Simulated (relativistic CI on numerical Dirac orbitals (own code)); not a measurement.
Computed by Dirac-Coulomb-Breit CI, KLI orbitals optimised for each configuration, model QED (radiative potential, 1s self-energy scaled to tabulated hydrogen-like ionisation energies), unscaled Slater integrals (own radial code, finite nucleus).

Configuration list (outside the closed core [Kr] 4d10): 4f14.5s2.5p4, 4f14.5s.5p5, 4f14.5s2.5p3.5d, 4f14.5p6, 4f14.5s.5p4.5d, 4f14.5s2.5p3.5f, 4f13.5s2.5p5, 4f14.5s.5p4.5f, 4f14.5s2.5p3.5g, 4f14.5s2.5p3.6s, 4f14.5p5.5d, 4f14.5s.5p3.5d2, 4f14.5s.5p4.5g, 4f14.5s2.5p2.5d.5f, 4f14.5s2.5p3.6p, 4f13.5s2.5p4.5d, 4f14.5p5.6s, 4f14.5s.5p4.6s, 4f14.5s2.5p3.6d, 4f14.5s.5p3.5d.6s, 4f14.5s2.5p2.5f.6s, 4f14.5s2.5p2.5d2, 4f14.5s2.5p.5d3, 4f14.5s.5p2.5d3, 4f14.5s2.5p.5d2.5f, 4f14.5s.5p2.5d2.5f, 4f14.5p4.5d2, 4f14.5p3.5d3, 4f14.5p3.5d2.5f, 4f13.5p5.5d2, 4f14.5s2.5p2.5d.6s, 4f14.5s2.5p.5d2.6s, 4f14.5s.5p2.5d2.6s, 4f14.5s2.5p.5d.5f.6s, 4f14.5s.5p2.5d.5f.6s, 4f14.5p5.5f, 4f13.5p6.5f, 4f14.5s2.5p2.6s2, 4f14.5s2.5p.5d.6s2, 4f14.5s.5p2.5d.6s2, 4f14.5s2.5p.5f.6s2, 4f14.5s.5p2.5f.6s2. Double excitations out of closed p, d and f shells are left out; levels of such configurations are missing from the list, as are those of other unlisted configurations, and high levels can miss mixing partners. These lack a partner that the ground configuration has and come out too high: 4f13.5s2.5p4.5d, 4f14.5s2.5p3.5g, 4f14.5s.5p4.5g, 4f14.5s2.5p3.6p, 4f14.5s2.5p3.6d.

At this charge energies of transitions that change n are usually good to better than 1 %, and those within a shell (Δn = 0) to a few per cent.

Outline of the computed level scheme of Fr XXII. Lowest level of each configuration: 4f14.5s2.5p4 3P_2 at 0.000 eV; 4f14.5s2.5p3.5d 3F°_2 at 85.126 eV; 4f14.5s.5p5 3P°_2 at 92.388 eV; 4f13.5s2.5p5 3F_4 at 161.978 eV.

Some strong electric-dipole decays among the lowest 45 levels: 4f14.5s2.5p3.5d 3S°_1 → 4f14.5s2.5p4 3P_2 (9.3e+11 s⁻¹); 4f14.5s2.5p3.5d 3D°_3 → 4f14.5s2.5p4 3P_2 (9.3e+11 s⁻¹); 4f14.5s2.5p3.5d 3P°_2 → 4f14.5s2.5p4 3P_2 (8.9e+11 s⁻¹); 4f14.5s2.5p3.5d 3D°_1 → 4f14.5s2.5p4 1S_0 (7.7e+11 s⁻¹); 4f14.5s.5p5 1P°_1 → 4f14.5s2.5p4 1D_2 (6.0e+11 s⁻¹); 4f14.5s2.5p3.5d 1D°_2 → 4f14.5s2.5p4 3P_1 (4.0e+11 s⁻¹); 4f14.5s2.5p3.5d 1F°_3 → 4f14.5s2.5p4 1D_2 (3.6e+11 s⁻¹); 4f14.5s.5p5 3P°_0 → 4f14.5s2.5p4 3P_1 (3.2e+11 s⁻¹).

LS names give the leading component of a level, which can be under half, so a name can repeat, a term be missing and a line seem to break the LS rules.

Time and hardware: the calculation behind this needed 19 s (wall time) on one thread of Arm Neoverse V1. The host was shared with other jobs, which can slow a run.
